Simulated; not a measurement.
Reactions of `C=[CH][GeH3]`.

Isolated molecules relaxed with PBE0-D4/def2-TZVP; ΔE leaves out vibrations. CCSD(T)/CBS is the MP2 limit (def2-TZVPP, def2-QZVPP) plus CCSD(T) − MP2 in def2-TZVPP, frozen cores. This one scheme is used for every species. Elements past krypton have def2 core potentials. For Ge, In outer-core shells are correlated without core-valence functions, which leaves a few kJ/mol of doubt a bond. Scalar relativity is left out up to krypton. One conformer a species, not always the lowest.

Order these by ΔE at CCSD(T)/CBS, lowest first. (Estimate.)
A. `C=[CH][GeH3]` + `[OH][InH2]` → `C=C[O][InH2]` + GeH₄
B. `C=[CH][GeH3]` + `NC=O` → `O=C[NH][GeH3]` + ethylene
C. `C=[CH][GeH3]` + `CC#CS` → `CC#C[S][GeH3]` + ethylene
D. `C=[CH][GeH3]` + `BNC` → `B[N](C)[GeH3]` + ethylene

C (-0.64 eV), B (-0.30 eV), D (-0.12 eV), A (+0.40 eV).

Largest T1 diagnostic: 0.017, for `[OH][InH2]`.

Wall times of runs on species here: PBE0-D4/def2-TZVP vibrational analysis (10 runs), 7 s to 2.8 min each. They ran on 2 to 4 threads of various AMD EPYC and Arm Neoverse processors (where recorded), plus one NVIDIA H100 GPU for 2 of the runs. Some shared hosts and GPUs; development build.
